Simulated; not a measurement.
```yaml
crystal:
  periodic: [false, false, false]
  atoms:
    - {symbol: Ge, position_ang: [0.098584, 0.509826, 0.180711]}
    - {symbol: C, position_ang: [0.120059, 0.560242, 2.140279]}
    - {symbol: C, position_ang: [1.144704, 0.126503, 2.899680]}
    - {symbol: H, position_ang: [-0.782197, 0.952790, 2.646247]}
    - {symbol: H, position_ang: [2.074298, -0.268567, 2.453184]}
    - {symbol: H, position_ang: [1.107209, 0.150010, 4.003813]}
    - {symbol: C, position_ang: [1.928790, 0.532320, -0.520336]}
    - {symbol: C, position_ang: [2.931038, 1.256251, 0.014645]}
    - {symbol: H, position_ang: [2.141122, -0.068808, -1.424182]}
    - {symbol: H, position_ang: [2.785329, 1.878871, 0.914911]}
    - {symbol: H, position_ang: [3.946698, 1.263795, -0.420624]}
    - {symbol: C, position_ang: [-0.871892, 2.077257, -0.485362]}
    - {symbol: C, position_ang: [-0.323011, 3.012952, -1.282265]}
    - {symbol: H, position_ang: [-1.932008, 2.190123, -0.189138]}
    - {symbol: H, position_ang: [0.731725, 2.953171, -1.601965]}
    - {symbol: H, position_ang: [-0.896817, 3.884560, -1.647025]}
    - {symbol: C, position_ang: [-0.837654, -1.162048, -0.428625]}
    - {symbol: C, position_ang: [-2.250566, -1.180006, 0.174700]}
    - {symbol: C, position_ang: [-0.033366, -2.372243, 0.067128]}
    - {symbol: C, position_ang: [-0.913408, -1.150973, -1.962022]}
    - {symbol: H, position_ang: [-2.795218, -2.099589, -0.138281]}
    - {symbol: H, position_ang: [-2.226446, -1.173195, 1.284224]}
    - {symbol: H, position_ang: [-2.857312, -0.312238, -0.158372]}
    - {symbol: H, position_ang: [0.055168, -2.381516, 1.173210]}
    - {symbol: H, position_ang: [0.994818, -2.387694, -0.351067]}
    - {symbol: H, position_ang: [-0.528984, -3.321698, -0.237750]}
    - {symbol: H, position_ang: [0.093286, -1.146216, -2.429949]}
    - {symbol: H, position_ang: [-1.462496, -0.265097, -2.343012]}
    - {symbol: H, position_ang: [-1.441431, -2.058762, -2.332777]}
basis:
  gaussian: {orbitals: def2-TZVP}
magnetization: {spin_polarized: true, initial_magnetization: 2}
hamiltonian: {xc: pbe0, dispersion: d4}
scf: {omitted_lower_state_checks: [starts]}
output: {orbitals: {seedname: orbitals}}
```

```sh
$ dft run in.yaml --threads 4 --pin off --events-out ev --progress --plain --max-ram 6963MiB
```

**Question.** Does this run fit into the memory that it is given?

**Answer.** No. It has 466 basis functions, and the program plans for 7.19 GiB where 6.79 GiB are given.

Time and hardware: the PBE0-D4/def2-TZVP single point behind this (29 atoms in its input) lasted 3.5 s of wall time on 4 threads of AMD EPYC 9R45. The host was shared, so the time is rough. The program was a development build.
